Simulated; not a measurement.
Reactions of `COC(C)(F)F`.

Program: an electronic-structure code. Geometries: PBE0-D4/def2-TZVP. ΔE: electronic, gas phase. CCSD(T)/CBS is the MP2 limit (def2-TZVPP, def2-QZVPP) plus CCSD(T) − MP2 in def2-TZVPP, frozen cores. This one scheme is used for every species. Functionals use def2-TZVPP. No spin–orbit coupling; open shells (•) take unrestricted orbitals. For As outer-core shells are correlated without core-valence functions, which leaves a few kJ/mol of doubt a bond. Scalar relativity is left out up to krypton. One conformer a species, not always the lowest.

| reaction | CCSD(T)/CBS(def2) (kcal/mol) |
| --- | --- |
| `COC(C)(F)F` + HCl → `COC(C)(F)Cl` + H–F | 6.0 |
| `COC(C)(F)F` → `CC(O)(F)CF` | -2.5 |
| `COC(C)(F)F` + NH₃ → `COC(N)(F)F` + CH₄ | -0.8 |
| `COC(C)(F)F` → `COC(F)F` + `[CH2]` (triplet) | ? |
| `COC(C)(F)F` → `F[C]F` + dimethyl ether | ? |
| `COC(C)(F)F` + H₂ → `COC(C)F` + H–F | -13.7 |
| `COC(C)(F)F` + `O[AsH][SiH3]` → `CO[AsH][SiH3]` + `COC(F)F` | 18.1 |
| `COC(C)(F)F` → `C[C](F)F`• + `C[O]`• | 104.3 |

Task: Fill in the missing values. (Estimate.)

Result: the program gave: `COC(C)(F)F` → `COC(F)F` + `[CH2]` (triplet): +109.7 kcal/mol; `COC(C)(F)F` → `F[C]F` + dimethyl ether: +77.5 kcal/mol.

Largest T1 diagnostic: 0.019, for `C[O]`•.

Wall-clock times of runs on species here: PBE0-D4/def2-TZVP vibrational analysis (16 runs), 0.15 s to 13 min each. They ran on 2 to 4 threads of various AMD EPYC, Arm Neoverse and Intel Xeon processors (where recorded), plus one NVIDIA H100 GPU for one of the runs. Some shared hosts and GPUs; development build.
